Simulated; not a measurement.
Species: Ta2+. Configuration: [Xe] 4f(5/2: 6, 7/2: 7) 5d(3/2: 2, 5/2: 0) 6s2 (not the ground configuration). Calculated with a radial shooting solver on a logarithmic mesh with Libxc functionals: Dirac Kohn-Sham, PBE, spin-unpolarised, spherical densities, finite nucleus; Fermi nuclear charge, rms radius 5.3507 fm.

Unscreened Slater integrals over Kohn-Sham orbitals (eV). Large and small components are both included. Empty in this configuration: 5d5/2.

integral,value
"F0(6s1/2,6s1/2)",9.0433
"F0(6s1/2,5d3/2)",10.460
"G2(6s1/2,5d3/2)",2.7239
"F0(6s1/2,4f7/2)",11.812
"G3(6s1/2,4f7/2)",0.41114
"F0(6s1/2,4f5/2)",11.823
"G3(6s1/2,4f5/2)",0.40409
"F0(6s1/2,5d5/2)",10.395
"G2(6s1/2,5d5/2)",2.8820
"F0(5d3/2,5d3/2)",14.010
"F2(5d3/2,5d3/2)",7.2848
"F0(5d3/2,4f7/2)",18.039
"F2(5d3/2,4f7/2)",4.3391
"G3(5d3/2,4f7/2)",1.4903
"G5(5d3/2,4f7/2)",1.1593
"F0(5d3/2,4f5/2)",18.066
"F2(5d3/2,4f5/2)",4.2790
"G1(5d3/2,4f5/2)",1.6592
"G3(5d3/2,4f5/2)",1.4480
"F0(5d3/2,5d5/2)",13.820
"F2(5d3/2,5d5/2)",7.1815
"G2(5d3/2,5d5/2)",7.1752
"G4(5d3/2,5d5/2)",4.7386
"F0(4f7/2,4f7/2)",40.398
"F2(4f7/2,4f7/2)",19.518
"F4(4f7/2,4f7/2)",12.311
"F6(4f7/2,4f7/2)",8.8759
"F0(4f7/2,4f5/2)",40.685
"F2(4f7/2,4f5/2)",19.661
"F4(4f7/2,4f5/2)",12.402
"G2(4f7/2,4f5/2)",19.588
"G4(4f7/2,4f5/2)",12.358
"G6(4f7/2,4f5/2)",8.9108
"F0(4f7/2,5d5/2)",17.606
"F2(4f7/2,5d5/2)",4.1168
"F4(4f7/2,5d5/2)",1.9411
"G1(4f7/2,5d5/2)",1.5813
"G3(4f7/2,5d5/2)",1.3833
"G5(4f7/2,5d5/2)",1.0794
"F0(4f5/2,4f5/2)",40.978
"F2(4f5/2,4f5/2)",19.809
"F4(4f5/2,4f5/2)",12.497
"F0(4f5/2,5d5/2)",17.631
"F2(4f5/2,5d5/2)",4.0588
"F4(4f5/2,5d5/2)",1.9017
"G1(4f5/2,5d5/2)",1.5192
"G3(4f5/2,5d5/2)",1.3408
"G5(4f5/2,5d5/2)",1.0488
"F0(5d5/2,5d5/2)",13.639
"F2(5d5/2,5d5/2)",7.0907
"F4(5d5/2,5d5/2)",4.6814

The run behind this took 0.25 s (wall time) on one thread (processor not recorded).
